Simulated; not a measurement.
La+, 56 electrons, occupied as [Xe] 5d2 (the NIST ground configuration).

Calculated with a radial shooting solver on a logarithmic mesh with Libxc functionals: Dirac Kohn-Sham, PBE, spin-unpolarised, spherical densities, point nucleus; open shells fill j = l - 1/2 first.

Energy parts (eV):
total: -231223.14
kinetic: 247464.53
electron-nucleus: -562358.55
Hartree: 89218.13
exchange-correlation: -5547.25

Orbitals (lengths in bohr, moments of r in powers of bohr; r(90%) holds 90 % of the orbital's charge):
orbital  occ.  eigenvalue (eV)  r(90%)      <r^4>
1s1/2       2        -38723.44  0.0452  1.918e-06
2s1/2       2        -6164.811   0.166  0.0003177
2p1/2       2        -5813.968   0.148  0.0002005
2p3/2       4        -5400.830   0.156  0.0002480
3s1/2       2        -1321.414   0.419    0.01308
3p1/2       2        -1173.569   0.413    0.01223
3p3/2       4        -1093.050   0.430    0.01438
3d3/2       4        -834.2210   0.404    0.01114
3d5/2       6        -816.9965   0.409    0.01171
4s1/2       2        -269.7368   0.940     0.3392
4p1/2       2        -215.3433   0.981     0.4008
4p3/2       4        -198.2160    1.02     0.4683
4d3/2       4        -109.0737    1.15     0.7396
4d5/2       6        -106.0999    1.16     0.7776
5s1/2       2         -42.5611    2.25      11.13
5p1/2       2         -27.9304    2.57      18.95
5p3/2       4         -25.4688    2.69      22.79
5d3/2       2          -7.2217    4.50      176.3
5d5/2       0          -7.0306    4.58      189.9

The highest occupied level is 5d3/2 at -7.222 eV. For comparison, the ionisation energy in NIST's Atomic Spectra Database is 11.185 eV (measured). In exact Kohn-Sham theory the highest level is minus the ionisation energy, but local and semilocal functionals leave it too shallow, through self-interaction and a potential that decays too fast; potentials with the right tail come closer.

Beside tabulated values, note that spin-unpolarised runs miss the spin-polarisation part of the exchange energy of open shells.

Timing: the calculation behind this took 0.14 s on one thread of Arm Neoverse V2. The host was shared with other jobs, which can slow a run.
